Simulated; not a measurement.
The numbers below are computed, except where a source is named.
Species: Sc I. Configuration: [Ar] 3d1 4f2 (not the ground configuration). Code: a radial shooting solver on a logarithmic mesh with Libxc functionals. Model: scalar-relativistic Kohn-Sham, exchange-only B88, spin-polarised, spherical densities, finite nucleus; open shells are filled with parallel spins first; Fermi nuclear charge, rms radius 3.5459 fm.

Unscreened Slater integrals over Kohn-Sham orbitals (hartree). They are taken over the spin-up orbitals.

integral        value
F0(4f,4f)    0.085507
F2(4f,4f)    0.048133
F4(4f,4f)    0.032269
F6(4f,4f)    0.023920
F0(4f,3d)     0.10633
F2(4f,3d)   0.0058141
F4(4f,3d)   0.0011814
G1(4f,3d)  0.00092600
G3(4f,3d)  0.00051941
G5(4f,3d)  0.00035289
F0(4f,3p)     0.10637
F2(4f,3p)   0.0029710
G2(4f,3p)  9.8665e-05
G4(4f,3p)  6.2982e-05
F0(4f,3s)     0.10637
G3(4f,3s)  4.4636e-05
F0(3d,3d)     0.57997
F2(3d,3d)     0.26486
F4(3d,3d)     0.16410
F0(3d,3p)     0.66078
F2(3d,3p)     0.30605
G1(3d,3p)     0.38219
G3(3d,3p)     0.22810
F0(3d,3s)     0.68137
G2(3d,3s)     0.28511
F0(3p,3p)     0.77581
F2(3p,3p)     0.38891
F0(3p,3s)     0.80536
G1(3p,3s)     0.53461
F0(3s,3s)     0.83857

Derived for the open shells (J is the average intra-shell exchange parameter used in DFT+U). 3d: Racah B = F2/49 - 5 F4/441 = 0.003545 hartree, C = 35 F4/441 = 0.01302 hartree, C/B = 3.67, F4/F2 = 0.620, J = (F2 + F4)/14 = 0.03064 hartree. 4f: F4/F2 = 0.670, F6/F2 = 0.497, J = (286 F2 + 195 F4 + 250 F6)/6435 = 0.004046 hartree.

The calculation behind this took 0.34 s on one thread (processor not recorded).
